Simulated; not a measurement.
Results of a calculation; reference values are marked as such.
Ionisation ladder of platinum, from Pt to Pt21+. Each ion is in the ground configuration listed by NIST, and IE = E(next ion) - E(this ion). Code: a radial shooting solver on a logarithmic mesh with Libxc functionals. Model: scalar-relativistic Kohn-Sham, BLYP, spin-polarised, spherical densities, finite nucleus; open shells are filled with parallel spins first (spin-orbit coupling, left out, can overturn this in heavy ions); Fermi nuclear charge, rms radius 5.427 fm.

species,configuration,E (hartree),"IE, Delta-SCF (eV)",-e(HOMO) (eV),HOMO,<r> HOMO (bohr),"IE, NIST (eV)",kind,error (eV)
Pt,[Xe] 4f14 5d9 6s1,-18410.6921,9.481,5.568,5d down,1.71,8.959,exp.,+0.522
Pt+,[Xe] 4f14 5d9,-18410.3437,19.390,13.927,5d down,1.66,18.6,exp.,+0.830
Pt2+,[Xe] 4f14 5d8,-18409.6312,31.186,25.088,5d down,1.57,29,theory,+2.186
Pt3+,[Xe] 4f14 5d7,-18408.4851,44.088,37.479,5d down,1.50,43,theory,+1.088
Pt4+,[Xe] 4f14 5d6,-18406.8649,57.930,50.876,5d down,1.44,56,theory,+1.930
Pt5+,[Xe] 4f14 5d5,-18404.7360,76.715,69.010,5d up,1.38,75,theory,+1.715
Pt6+,[Xe] 4f14 5d4,-18401.9168,92.619,84.587,5d up,1.34,91,theory,+1.619
Pt7+,[Xe] 4f14 5d3,-18398.5131,109.14,100.82,5d up,1.30,109,theory,+0.1
Pt8+,[Xe] 4f14 5d2,-18394.5024,126.19,117.62,5d up,1.27,126,theory,+0.2
Pt9+,[Xe] 4f14 5d1,-18389.8649,143.70,134.93,5d up,1.24,145,semi-emp.,-1.2
Pt10+,[Xe] 4f14,-18384.5842,224.23,213.84,5p,1.02,220,semi-emp.,+3.8
Pt11+,[Kr] 4d10 4f14 5s2 5p5,-18376.3439,245.45,234.95,5p down,1.01,245,theory,+0.5
Pt12+,[Kr] 4d10 4f14 5s2 5p4,-18367.3237,266.92,256.30,5p down,0.994,269,theory,-2.1
Pt13+,[Kr] 4d10 4f14 5s2 5p3,-18357.5147,293.62,282.57,5p up,0.980,293,theory,+0.6
Pt14+,[Kr] 4d10 4f14 5s2 5p2,-18346.7242,316.21,305.08,5p up,0.969,332,theory,-15.8
Pt15+,[Kr] 4d10 4f14 5s2 5p1,-18335.1037,338.89,327.75,5p up,0.957,358,theory,-19.1
Pt16+,[Kr] 4d10 4f14 5s2,-18322.6498,417.38,397.60,4f,0.491,392,theory,+25.4
Pt17+,[Kr] 4d10 4f13 5s2,-18307.3112,457.89,435.95,5s down,0.855,445,theory,+12.9
Pt18+,[Kr] 4d10 4f12 5s2,-18290.4840,479.02,466.52,5s down,0.842,479,theory,0.0
Pt19+,[Kr] 4d10 4f12 5s1,-18272.8803,508.60,495.74,5s up,0.833,507,theory,+1.6
Pt20+,[Kr] 4d10 4f12,-18254.1896,563.63,541.95,4f down,0.467,550,theory,+13.6
Pt21+,[Kr] 4d10 4f11,-18233.4767,607.90,585.65,4f down,0.459,610,theory,-2.1

Reference values: NIST Atomic Spectra Database (exp. = measured, semi-emp. = semi-empirical, theory = theoretical value adopted there). Errors are taken from the NIST values before rounding. The ionisation energy per charge of the ion left behind rises most, in proportion, at Pt10+ ([Xe] 4f14), from 14.370 to 20.385 eV. Against the entries that are not theoretical the mean signed error is +2.8 % and the largest +5.8 %. Open shells are spherical and high-spin; term and fine-structure splittings are not resolved. Spin-orbit splitting is averaged out at the scalar-relativistic level.

Timing: 23 timed runs behind this took 0.21 to 0.31 s of wall time each (median 0.26 s), on one thread (processor not recorded).
